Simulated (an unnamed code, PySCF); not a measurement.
Species: HCl2, charge -1, multiplicity 1. It need not be the lowest isomer of its formula. SMILES: Cl.[Cl-]
Coordinates optimised at B3LYP-D3(BJ)/def2-TZVP (unnamed code):
```xyz
3

Cl     0.0000     0.0000    -1.5741
H      0.0000     0.0000     0.0000
Cl     0.0000     0.0000     1.5741
```
Charge -1, spin multiplicity 1.

Quantity: vertical ionisation energy (to the doublet state of charge +0; each state is the SCF solution reached for its spin), in eV. Cores are frozen in the correlated levels unless marked. Open shells are spin-unrestricted. No spin-orbit coupling. Non-relativistic. Anions need diffuse functions: aug- sets have them; def2-D sets add few. 

```tsv
level	program	vertical ionisation energy (eV)
SVWN5/def2-TZVPD	unnamed code	5.01
PBE/def2-TZVPD	unnamed code	4.81
r2SCAN/def2-TZVPD	unnamed code	5.02
B3LYP/def2-TZVPD	unnamed code	5.10
PBE0/def2-TZVPD	unnamed code	5.10
BHLYP/def2-TZVPD	unnamed code	5.03
CAM-B3LYP/def2-TZVPD	unnamed code	5.17
wB97M-V/def2-TZVPD	unnamed code	5.17
wB97X-V/def2-TZVPD	unnamed code	5.17
CCSD/aug-cc-pV(D+d)Z	unnamed code	5.00
CCSD/def2-SVPD	unnamed code	5.03
CCSD/aug-cc-pV(T+d)Z	unnamed code	5.05
CCSD/def2-TZVPPD	unnamed code	5.00
CCSD(T)/aug-cc-pV(D+d)Z	unnamed code	5.03
CCSD(T)/def2-SVPD	unnamed code	5.06
CCSD(T)/aug-cc-pV(T+d)Z	unnamed code	5.11
CCSD(T)/def2-TZVPPD	unnamed code	5.06
```

For comparison, minus the highest occupied orbital energy (PySCF): 1.74 eV at BP86/def2-TZVPD, 4.04 eV at M06-2X/def2-TZVPD, 5.72 eV at HF/def2-TZVPD.
